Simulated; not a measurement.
Reactions of CH4BrInS (`[CH3][In]([SH])[Br]`).

Calculated with an electronic-structure code (gas phase, PBE0-D4/def2-TZVP geometries, no zero-point term in ΔE). CCSD(T)/CBS is the MP2 limit (def2-TZVPP, def2-QZVPP) plus CCSD(T) − MP2 in def2-TZVPP, frozen cores. This one scheme is used for every species, atoms too. No spin–orbit coupling; open shells (•) take unrestricted orbitals. Spin–orbit coupling would lower the free atoms: a little for C, S; clearly for Br; strongly for In. Elements past krypton have def2 core potentials. For Br, In outer-core shells are correlated without core-valence functions, so the limit isn't a true one: a few kJ/mol of doubt a bond, and 10 to 20 or more in all where bonds break to atoms. Scalar relativity is left out up to krypton. Each species was taken in one conformer, which may not be the lowest.

**Question.** Order these by ΔE at CCSD(T)/CBS, lowest first. (Estimate.)
A. `[CH3][In]([SH])[Br]` + `O[SiH3]` → `[SiH3][O][In]([SH])[Br]` + CH₄
B. `[CH3][In]([SH])[Br]` + H₂O → `[OH][In]([SH])[Br]` + CH₄
C. `[CH3][In]([SH])[Br]` + NH₃ → `[NH2][In]([SH])[Br]` + CH₄
D. `[CH3][In]([SH])[Br]` + NH₃ → `[CH3][In]([NH2])[Br]` + H₂S
E. `[CH3][In]([SH])[Br]` + HBr → `[CH3][In]([Br])[Br]` + H₂S
F. `[CH3][In]([SH])[Br]` + HBr → `[SH][In]([Br])[Br]` + CH₄
G. `[CH3][In]([SH])[Br]` → Br• + C• + 4 H• + In• + S•
H. `[CH3][In]([SH])[Br]` + H₂O → `[CH3][In]([OH])[Br]` + H₂S

**Answer.** F (-142.0 kJ/mol), A (-56.6 kJ/mol), E (-44.5 kJ/mol), B (-35.7 kJ/mol), C (-21.4 kJ/mol), H (+60.5 kJ/mol), D (+80.8 kJ/mol), G (+2468.4 kJ/mol).

Largest T1 diagnostic: 0.015, for In•.

Wall times of runs on species here (2 to 9 atoms): PBE0-D4/def2-TZVPP single point (14 runs), 0.2 to 8.6 s each on 2 to 4 threads; PBE0-D4/def2-TZVP vibrational analysis (12 runs), 0.8 s to 5 min each on 2 to 4 threads, plus one NVIDIA H100 GPU for one of the runs. They ran on various AMD EPYC, Arm Neoverse and Intel Xeon processors (where recorded). Some hosts and some GPUs were shared, so the times are rough. The program was a development build.
